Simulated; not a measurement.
Cu(NCMe)H (C₂H₄CuN), relaxed as a singlet with RKS B3LYP-D4/def2-SVP, starting from the GFN2-xTB geometry. Force threshold 0.02 eV/Å.

Start:

```xyz
8

Cu    1.7428    2.0642    0.1003
N     0.6362    0.7122    0.0320
C    -0.1242   -0.1572   -0.0091
C    -1.0513   -1.2414   -0.0603
H    -1.8726   -0.9928   -0.7335
H    -1.4505   -1.4331    0.9365
H    -0.5488   -2.1387   -0.4238
H     2.6683    3.1868    0.1580
```

```csv
step,energy (eV),largest force component (eV/Å),SCF passes
1,-48261.9516,1.668,29
2,-48262.0559,1.447,34
3,-48262.1184,0.326,34
4,-48262.1218,0.528,34
5,-48262.1230,0.018,28
```

Force components are those of the run's own axes.

End:

```xyz
8

Cu    1.820    2.154    0.105
N     0.606    0.705    0.034
C    -0.142   -0.176   -0.009
C    -1.084   -1.283   -0.063
H    -1.915   -1.038   -0.741
H    -1.489   -1.482    0.941
H    -0.579   -2.190   -0.429
H     2.783    3.309    0.162
```

By distances, no bond broke or formed. The bond that changes most is Cu1–N2, from 1.75 to 1.89 Å (atoms count from 1).

No frequencies were taken in this run, so the end may be a saddle point.

It took 6.5 s on 4 threads of Arm Neoverse V2 on a shared host.
